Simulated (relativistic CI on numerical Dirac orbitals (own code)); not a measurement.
## Level scheme of Mc¹¹⁴⁺

Calculated at this level of theory: Dirac equation for one electron, model QED (radiative potential, 1s self-energy scaled to tabulated hydrogen-like ionisation energies) (own radial code, finite nucleus).

CI space: 1s, 2s, 2p, 3s, 3p, 3d, 4s, 4p, 4d, 4f, 5s, 5p, 5d, 5f, 5g, 6s, 6p, 6d. Levels of other configurations are missing.

The lowest level is 1s 2S_1/2, with 100 % of that term; Hund's rules for 1s give 2S with J = 1/2, in agreement.

```
No.  Configuration  Term    J  E (eV)    %  Landé g  Lifetime (s)
  1             1s    2S  1/2       0  100    1.408              
  2             2p   2P°  1/2  168251  100    0.505      8.64e-18
  3             2s    2S  1/2  168778  100    1.843              
  4             2p   2P°  3/2  182970  100    1.236      1.15e-17
  5             3p   2P°  1/2  204434  100    0.599      3.52e-17
  6             3s    2S  1/2  204585  100    1.936      2.15e-16
  7             3d    2D  3/2  208806  100    0.755      6.46e-17
  8             3p   2P°  3/2  208815  100    1.290      3.54e-17
  9             3d    2D  5/2  209699  100    1.159      8.42e-17
 10             4p   2P°  1/2  216370  100    0.630      8.88e-17
 11             4s    2S  1/2  216431  100    1.967      3.77e-16
 12             4d    2D  3/2  218168  100    0.775      1.44e-16
 13             4p   2P°  3/2  218171  100    1.309      8.12e-17
 14             4f   2F°  5/2  218549  100    0.834      3.62e-16
 15             4d    2D  5/2  218550  100    1.177      1.89e-16
 16             4f   2F°  7/2  218724  100    1.121      3.96e-16
 17             5p   2P°  1/2  221611  100    0.644      1.80e-16
 18             5s    2S  1/2  221641  100    1.980      6.58e-16
 19             5d    2D  3/2  222509  100    0.784      2.73e-16
 20             5p   2P°  3/2  222511  100    1.318      1.56e-16
 21             5f   2F°  5/2  222705  100    0.842      6.81e-16
 22             5d    2D  5/2  222706  100    1.186      3.60e-16
 23             5g    2G  7/2  222795  100    0.874      1.25e-15
 24             5f   2F°  7/2  222795  100    1.129      7.49e-16
 25             5g    2G  9/2  222848  100    1.097      1.30e-15
 26             6p   2P°  1/2  224348  100    0.651      3.19e-16
 27             6s    2S  1/2  224364  100    1.987      1.08e-15
 28             6d    2D  3/2  224858  100    0.789      4.64e-16
 29             6p   2P°  3/2  224859  100    1.323      2.68e-16
 30             6d    2D  5/2  224971  100    1.190      6.11e-16
```

Energies count from the lowest computed level; ° marks odd parity; lifetimes are radiative, by E1, M1, E2, M2 decay to levels of this space only; some are left blank where a channel outside the calculation adds to the decay or the decay crosses a small, uncertain gap.

Timing: a run of the calculation behind this took 1.7 s of wall time on one thread (processor not recorded).
